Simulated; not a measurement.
Ionisation of the bohrium ion Bh+, [Rn] 5f14 6d4 7s2, to [Rn] 5f14 6d4 7s1 as the strength of local exchange is varied. Calculated with a radial shooting solver on a logarithmic mesh with Libxc functionals: scalar-relativistic Kohn-Sham, Slater X-alpha exchange (alpha = 2/3 is LDA exchange), no correlation, spin-polarised, spherical densities, finite nucleus; open shells are filled with parallel spins first (spin-orbit coupling, left out, can overturn this in heavy ions); Fermi nuclear charge, rms radius 5.97 fm (estimated from 0.836 A^(1/3) + 0.57 fm).

alpha,E(Bh+) (hartree),exchange (hartree),IE (eV),-e of the level emptied (eV),<r> of it (bohr)
0.568,-41359.5399,-504.8736,15.294,11.981 (7s),2.829
0.635,-41419.8195,-565.2864,15.704,12.422 (7s),2.803
0.661,-41443.2363,-588.7789,15.866,12.597 (7s),2.793
0.667,-41448.6422,-594.2041,15.903,12.638 (7s),2.790
0.678,-41458.5548,-604.1541,15.972,12.713 (7s),2.786
0.946,-41700.8264,-848.0744,17.744,14.649 (7s),2.683

NIST Atomic Spectra Database: 17.5 +/- 0.5 eV (semi-empirical). The Delta-SCF value meets it near alpha = 0.91. Open shells are spherical and high-spin; term and fine-structure splittings are not resolved. Spin-orbit splitting is averaged out at the scalar-relativistic level.

Time and hardware: 12 timed runs behind this needed 0.68 to 0.85 s of wall time each (median 0.73 s), on one thread (processor not recorded).
